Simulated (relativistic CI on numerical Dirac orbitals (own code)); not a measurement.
**Slater and spin-orbit integrals, Cn⁸⁰⁺**

These numbers are calculated, not measured: Dirac-Coulomb-Breit CI, orbitals from a KLI potential per configuration, model QED, unscaled Slater integrals (own radial code, finite nucleus).

Slater integrals F^k, G^k are unscaled and averaged over j, outside the closed core [Ar] 3d10; ζ comes from projecting the Hamiltonian with its Breit term on Σ l·s of the shell.

- 4s2 4p2: F^2(4p,4p) = 436290, ζ(4p) = 5.1593e+06 cm⁻¹; <r>(4p) = 0.2248, <r^2>(4p) = 0.05785 (bohr units).
- 4s2 4p 4d: ζ(4p) = 5.1632e+06, F^2(4p,4d) = 432620, G^1(4p,4d) = 523870, G^3(4p,4d) = 336400, ζ(4d) = 550510 cm⁻¹; <r>(4p) = 0.2248, <r^2>(4p) = 0.05787, <r>(4d) = 0.226, <r^2>(4d) = 0.05868 (bohr units).
- 4s 4p3: F^2(4p,4p) = 436320, G^1(4s,4p) = 561670, ζ(4p) = 5.1562e+06 cm⁻¹; <r>(4s) = 0.2101, <r^2>(4s) = 0.05001, <r>(4p) = 0.2248, <r^2>(4p) = 0.05784 (bohr units).

Averages of the first 10 configurations, taken without configuration mixing, which lowers the lowest level and can move excited configurations by several eV; other configurations of the list can lie among them:

```csv
Configuration,Parity,States,Average energy above the lowest level (eV)
4s2 4p2,even,15,1275.8
4s2 4p 4d,odd,60,2003.2
4s 4p3,odd,40,2129.5
4s2 4d2,even,45,2736.5
4s2 4p 4f,even,84,2418.8
4p4,even,15,3002.9
4s 4p2 4d,even,300,2848.5
4s2 4f2,even,91,3564.4
4s 4p2 4f,odd,420,3264.1
4s2 4d 4f,odd,140,3147.8
```

Timing: the calculation behind this took 0.67 s of wall time on one thread (processor not recorded).
